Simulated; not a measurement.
Cost and result for the atomization energy of C₉H₁₅Ga, SMILES `C=C[CH2][Ga]([CH2]C=C)[CH2]C=C` (25 atoms, 24 bonds).

```xyz
25

C    -1.306   -3.658    0.355
C    -0.865   -2.707    1.176
C     0.429   -1.990    1.073
Ga    0.013   -0.336    0.040
C     0.778   -0.081   -1.786
C     2.070    0.298   -1.168
C     2.301    1.437   -0.498
C    -1.144    1.095    0.816
C    -1.410    2.212   -0.114
C    -0.913    3.442   -0.027
H    -2.286   -4.102    0.480
H    -0.693   -4.034   -0.460
H    -1.529   -2.377    1.975
H     1.173   -2.570    0.523
H     0.831   -1.734    2.056
H     0.837   -0.955   -2.428
H     0.275    0.747   -2.285
H     2.844   -0.468   -1.152
H     1.568    2.239   -0.477
H     3.246    1.609    0.001
H    -2.071    0.577    1.087
H    -0.682    1.440    1.745
H    -2.055    1.981   -0.962
H    -1.139    4.198   -0.769
H    -0.271    3.737    0.798
```

The species carries charge 0 and has multiplicity 1. Correlated methods include outer-core shells of Ga, which these sets cover unevenly. Scalar relativity is left out up to krypton. The structure was optimised at the PBE0-D4/def2-TZVP level. It is one conformer, not always the lowest. Program: an electronic-structure code. All runs use 4 threads of an AMD EPYC 7R13 on a shared host and a share of an NVIDIA H100 80 GB. Times are those of one run each, without the atoms' runs, and a repeat can differ threefold. Electronic energies, without spin–orbit coupling; frozen cores. CCSD(T)/CBS adds CCSD(T) − MP2 in def2-TZVPP to the MP2 limit, and its time is that of the two runs behind it. T1 = 0.012. With those shells the extrapolation isn't a true limit. HSE06 is the plane-wave form, built on full-range PBE exchange.

CCSD(T)/CBS is a level of theory with its own doubt, some kJ/mol a heavy atom from the limit and from the frozen cores, so smaller differences don't rank the functionals.

```
                             level  functions  wall time
              revPBE-D4/def2-TZVPP        537      2.7 s
               HSE06-D4/def2-TZVPP        537      2.7 s
                BLYP-D4/def2-TZVPP        537      2.8 s
                PBE0-D4/def2-TZVPP        537      3.1 s
r2SCAN-D4/def2-TZVPP (with forces)        537      3.2 s
                 B97M-V/def2-TZVPP        537      3.8 s
                 B2PLYP/def2-TZVPP        537      3.9 s
             r2SCANh-D4/def2-TZVPP        537      4.1 s
  ωB97M-V/def2-TZVPP (with forces)        537      4.9 s
                  CCSD(T)/def2-SVP        233      5.5 s
                    MP2/def2-QZVPP       1052       15 s
                CCSD(T)/def2-TZVPP        537       91 s
                 CCSD(T)/CBS(def2)          –      110 s
```

What atomization energy does each give, and how far from CCSD(T)/CBS? (Estimate.)

The calculation gave: 
```json
{"level": "revPBE-D4/def2-TZVPP", "atomization (kJ/mol)": "10196.6", "difference from CCSD(T)/CBS": "10.5", "per bond": "0.4"}
{"level": "HSE06-D4/def2-TZVPP", "atomization (kJ/mol)": "10290.8", "difference from CCSD(T)/CBS": "104.7", "per bond": "4.4"}
{"level": "BLYP-D4/def2-TZVPP", "atomization (kJ/mol)": "10154.9", "difference from CCSD(T)/CBS": "-31.2", "per bond": "-1.3"}
{"level": "PBE0-D4/def2-TZVPP", "atomization (kJ/mol)": "10283.8", "difference from CCSD(T)/CBS": "97.7", "per bond": "4.1"}
{"level": "r2SCAN-D4/def2-TZVPP (with forces)", "atomization (kJ/mol)": "10232.4", "difference from CCSD(T)/CBS": "46.3", "per bond": "1.9"}
{"level": "B97M-V/def2-TZVPP", "atomization (kJ/mol)": "10202.6", "difference from CCSD(T)/CBS": "16.5", "per bond": "0.7"}
{"level": "B2PLYP/def2-TZVPP", "atomization (kJ/mol)": "10087.5", "difference from CCSD(T)/CBS": "-98.6", "per bond": "-4.1"}
{"level": "r2SCANh-D4/def2-TZVPP", "atomization (kJ/mol)": "10184.6", "difference from CCSD(T)/CBS": "-1.5", "per bond": "-0.1"}
{"level": "ωB97M-V/def2-TZVPP (with forces)", "atomization (kJ/mol)": "10198.2", "difference from CCSD(T)/CBS": "12.1", "per bond": "0.5"}
{"level": "CCSD(T)/def2-SVP", "atomization (kJ/mol)": "9791.0", "difference from CCSD(T)/CBS": "-395.1", "per bond": "-16.5"}
{"level": "MP2/def2-QZVPP", "atomization (kJ/mol)": "10250.5", "difference from CCSD(T)/CBS": "64.4", "per bond": "2.7"}
{"level": "CCSD(T)/def2-TZVPP", "atomization (kJ/mol)": "9974.1", "difference from CCSD(T)/CBS": "-212.0", "per bond": "-8.8"}
{"level": "CCSD(T)/CBS(def2)", "atomization (kJ/mol)": "10186.1", "difference from CCSD(T)/CBS": "0.0", "per bond": "0.0"}
```

From r2SCAN to r2SCAN0 (25 % exact exchange), in def2-TZVPP and without D4, the atomization energy moves by −118.6 kJ/mol: exact exchange takes away binding that semilocal exchange gives to molecules. The D4 term adds +105.9 kJ/mol with B3LYP and +57.9 kJ/mol with PBE0; it sums over pairs of atoms, weighted by their polarisabilities, and B3LYP, whose exchange is more repulsive, gets the larger term. At CCSD(T), def2-SVP lies −395.1 kJ/mol from the extrapolated value and def2-TZVPP −212.0 kJ/mol: correlation converges slowly with the basis, and small sets miss more of it in the bonded molecule than in its fragments.

B3LYP here is the variant with VWN-RPA as its local correlation; programs differ in this.
